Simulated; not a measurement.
C$_{2}$H$_{6}$AlNO$_{2}$ (SMILES CC#N.[OH][AlH][OH]), singlet, geometry from GFN2-xTB (such geometries of metal compounds can be far from the true shape), atoms displaced at random by about 0.03 Å a coordinate; HF/STO-3G, gradient run with an electronic-structure code.

Input for the program:
Input:
```yaml
crystal:
  periodic: [false, false, false]
  atoms:
    - {symbol: Al, position_ang: [-0.13639756, 0.30365609, -1.15176505]}
    - {symbol: H, position_ang: [-1.24850471, -0.69025019, -1.31261171]}
    - {symbol: O, position_ang: [1.27585227, -0.11613117, -1.78073466]}
    - {symbol: H, position_ang: [2.10477506, -0.37927115, -2.18566831]}
    - {symbol: O, position_ang: [-0.73079281, 1.85966185, -0.96295192]}
    - {symbol: H, position_ang: [-1.02004574, 2.72210410, -0.92057014]}
    - {symbol: C, position_ang: [-0.41185406, -1.62007185, 2.82473996]}
    - {symbol: C, position_ang: [-0.02165099, -0.75113037, 1.67125589]}
    - {symbol: N, position_ang: [0.22032041, -0.10912066, 0.82761548]}
    - {symbol: H, position_ang: [-0.85454523, -1.01933106, 3.63032168]}
    - {symbol: H, position_ang: [0.50956184, -2.16080075, 3.14084909]}
    - {symbol: H, position_ang: [-1.10621570, -2.39261425, 2.44643255]}
basis:
  gaussian:
    orbitals: STO-3G
hamiltonian:
  xc: hf
output: {forces: true}
```

Task: What does the program print? Leave out banner, timings and long lists.

Result: 
```
Functional definition: HF
531 factors; integrals over basis functions are off by at most 5.0e-5 eV
mean field evaluation 1: about -14109.7836 eV, gradient 4.0e1 eV
mean field evaluation 2: about -14109.8912 eV, gradient 4.0e1 eV
mean field evaluation 4: about -14114.8204 eV, gradient 5.3e0 eV
mean field evaluation 8: about -14114.8993 eV, gradient 8.5e-5 eV
mean field -14114.89933787 eV, -518.7129832443 hartree, gradient 2.0e-5 eV, S^2 0.000000; 0 other end points of the search recorded, 0 dependent functions left out
the calculation of the forces begins
reference -14114.89933787 eV, -518.7129832443 hartree; 27, 27 occupied and 13, 13 virtual orbitals, 531 factors
Total energy: -14114.89933787 eV, -518.7129832443 hartree
Atom 0 at    -0.136398     0.303656    -1.151765 Å, force    -1.613170     2.278434    -0.270355 eV/Å
Atom 1 at    -1.248505    -0.690250    -1.312612 Å, force     0.566857     0.321793     0.069281 eV/Å
Atom 2 at     1.275852    -0.116131    -1.780735 Å, force    -0.207913     0.396989     0.240445 eV/Å
Atom 3 at     2.104775    -0.379271    -2.185668 Å, force    -0.278994     0.225120     0.062406 eV/Å
Atom 4 at    -0.730793     1.859662    -0.962952 Å, force     2.484499    -6.601126    -0.346199 eV/Å
Atom 5 at    -1.020046     2.722104    -0.920570 Å, force    -0.895973     3.642387    -0.075991 eV/Å
Atom 6 at    -0.411854    -1.620072     2.824740 Å, force     0.957615    -1.101452    -0.494731 eV/Å
Atom 7 at    -0.021651    -0.751130     1.671256 Å, force    -3.245824    -7.535948    10.813751 eV/Å
Atom 8 at     0.220320    -0.109121     0.827615 Å, force     2.803414     7.310919   -10.254163 eV/Å
Atom 9 at    -0.854545    -1.019331     3.630322 Å, force     0.233555    -0.347831    -0.301980 eV/Å
Atom 10 at     0.509562    -2.160801     3.140849 Å, force    -0.931839     0.705559     0.179367 eV/Å
Atom 11 at    -1.106216    -2.392614     2.446433 Å, force     0.127773     0.705157     0.378167 eV/Å
Dipole moment:     0.115016    -0.538346     1.127484 e Å
```
